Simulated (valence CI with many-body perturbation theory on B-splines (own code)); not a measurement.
# Lv XII: magnetic and hyperfine properties of the levels

Method: relativistic CI+MBPT: five valence electrons over a frozen Dirac-Fock core [Rn] 5f14, a basis of 7 s, 7 p, 8 d, 6 f, 4 g, 1 h functions for each j, with the one-electron correlation potential Σ1 (screened to all orders), the two-electron term Σ2, the three-electron term Σ3, Breit, model QED; selected single and double excitations, second order for the rest, scaled by the run's own slope (own B-spline code, finite nucleus).

No measured spectrum was set against this ion. As an estimate, terms of the open shell hold to 2 to 4 % of their energy, and close levels can change places. Among the levels kept, up to 1200 cm⁻¹ of a level comes from second order outside the variational space, and about a tenth of that is noise between levels of different J, which matters for small intervals. Excitations out of the core, of the other parity, are not computed and may begin above about 45.6 eV (a cautious bound); beyond it only levels of the ground parity were kept, without lifetimes. The start configuration was taken from a lighter ion of the sequence.

A/g_I is the dipole constant over the nuclear g factor μ/I (μ in nuclear magnetons, uniformly magnetised nucleus), B/Q the quadrupole constant per barn. Both hold the static response of the core; the bare values leave it out. Large factors of s and p1/2 electrons are usually good to 5 to 10 %; those of open d and f shells near neutrality can be off by tens of per cent, and small factors of p3/2, d and f electrons come from cancelling terms and can be off by a factor of two or in sign, in half-filled shells by more. B is blank for J = 1/2, where it vanishes, and for nearly pure S terms. Energies count from the lowest level.

Levels are named by their leading jj configuration (3d3/2^4 stands for four electrons in 3d with j = 3/2), which in mixed levels can hold well under half, so a name can repeat and another be missing. Letters in brackets count levels of one name in rising energy.

| Level | E (cm⁻¹) | g | A/g_I (MHz) | A/g_I bare | B/Q (MHz/b) | B/Q bare |
| --- | --- | --- | --- | --- | --- | --- |
| (6d3/2^4 6d5/2) J=5/2 | 0.0 | 1.341 | -3280 | 2160 | 5250 | 3650 |
| (6d3/2^3 6d5/2^2) J=5/2 [a] | 42500 | 1.342 | -2710 | 919 | 1980 | 1240 |
| (6d3/2^3 6d5/2^2) J=7/2 [a] | 56040 | 1.172 | -15.5 | 2600 | 7160 | 6120 |
| (6d3/2^3 6d5/2^2) J=3/2 [a] | 57301 | 1.188 | -585 | 4080 | 5190 | 4340 |
| (6d3/2^3 6d5/2^2) J=11/2 | 59897 | 1.117 | 442 | 3680 | -1280 | -2030 |
| (6d3/2^3 6d5/2^2) J=9/2 | 63660 | 1.146 | 59.0 | 3180 | 6600 | 5440 |
| (6d3/2^3 6d5/2^2) J=5/2 [b] | 65693 | 1.142 | -386 | 2950 | -142 | 134 |
| (6d3/2^3 6d5/2^2) J=1/2 | 67791 | 1.788 | 2740 | 8570 |  |  |
| (6d3/2^3 6d5/2^2) J=7/2 [b] | 71993 | 1.076 | 646 | 3800 | -7520 | -6500 |
| (6d3/2^3 6d5/2^2) J=3/2 [b] | 87128 | 0.793 | 4400 | 6010 | -6790 | -5790 |
| (6d3/2^2 6d5/2^3) J=5/2 [a] | 98369 | 1.300 | -1370 | 795 | 279 | 105 |
| (6d3/2^2 6d5/2^3) J=7/2 [a] | 107130 | 1.220 | -806 | 2280 | 155 | 198 |
| (6d3/2^2 6d5/2^3) J=11/2 | 110150 | 1.092 | 1160 | 3650 | 7.87 | -78.6 |
| (6d3/2^2 6d5/2^3) J=9/2 [a] | 111040 | 1.150 | 731 | 3470 | -698 | -568 |
| (6d3/2^2 6d5/2^3) J=1/2 [a] | 112530 | 0.518 | 10400 | 12600 |  |  |
| (6d3/2^2 6d5/2^3) J=3/2 [a] | 116200 | 1.170 | 395 | 3520 | 52.6 | -118 |
| (6d3/2^2 6d5/2^3) J=5/2 [b] | 116900 | 1.007 | 1880 | 4020 | -1030 | -729 |
| (6d3/2^2 6d5/2^3) J=13/2 | 117360 | 1.076 | 1220 | 3900 | -84.2 | -130 |
| (6d3/2^2 6d5/2^3) J=9/2 [b] | 125400 | 1.113 | 821 | 3560 | 402 | 421 |
| (6d3/2^2 6d5/2^3) J=7/2 [b] | 125620 | 0.998 | 2130 | 4760 | 245 | 331 |
| (6d3/2^2 6d5/2^3) J=5/2 [c] | 127290 | 1.052 | 2320 | 4670 | 772 | 529 |
| (6d3/2^2 6d5/2^3) J=3/2 [b] | 129110 | 0.861 | 3600 | 5500 | 611 | 538 |
| (6d3/2^2 6d5/2^3) J=1/2 [b] | 133640 | 1.793 | -2770 | 3140 |  |  |
| (6d3/2^2 6d5/2^3) J=7/2 [c] | 135160 | 1.044 | 1440 | 4290 | -912 | -782 |
| (6d3/2^4 7s) J=1/2 | 144370 | 2.449 | 480000 | 452000 |  |  |
| (6d3/2^2 6d5/2^3) J=9/2 [c] | 144400 | 1.107 | 1190 | 3860 | 1740 | 1820 |
| (6d3/2^2 6d5/2^3) J=3/2 [c] | 157420 | 1.188 | -1900 | 1370 | -1660 | -1310 |
| (6d3/2^2 6d5/2^3) J=5/2 [d] | 160170 | 1.260 | -1030 | 3180 | 261 | 446 |
| (6d3/2 6d5/2^4) J=5/2 [a] | 166160 | 1.163 | 1490 | 2110 | -973 | -452 |
| (6d3/2 6d5/2^4) J=7/2 [a] | 174090 | 1.189 | 20.5 | 2980 | -7960 | -6840 |
| (6d3/2 6d5/2^4) J=3/2 [a] | 175870 | 0.996 | 4320 | 5030 | -5600 | -4820 |
| (6d3/2 6d5/2^4) J=11/2 | 178380 | 1.075 | 1420 | 3830 | 1190 | 1960 |
| (6d3/2 6d5/2^4) J=9/2 | 183750 | 1.118 | 1670 | 4070 | -7730 | -6530 |
| (6d3/2^3 6d5/2 7s) J=3/2 [a] | 186020 | 1.762 | 146000 | 137000 | 1730 | 1240 |
| (6d3/2 6d5/2^4) J=5/2 [b] | 188180 | 1.120 | 801 | 3480 | 815 | 564 |
| (6d3/2 6d5/2^4) J=7/2 [b] | 190320 | 1.010 | 2640 | 4480 | 8790 | 7480 |
| (6d3/2 6d5/2^4) J=1/2 | 197510 | 1.237 | -783 | -3800 |  |  |
| (6d3/2^3 6d5/2 7s) J=5/2 [a] | 201250 | 1.440 | 75400 | 73200 | 6530 | 5300 |
| (6d3/2^3 6d5/2 7s) J=1/2 | 202730 | 1.208 | -110000 | -103000 |  |  |
| (6d3/2^3 6d5/2 7s) J=9/2 | 205010 | 1.228 | 58900 | 57800 | -677 | -1860 |

Timing: the run behind this took 19 min of wall time on one thread of Intel Xeon at 2.3 GHz. The host was shared, so the time is rough.
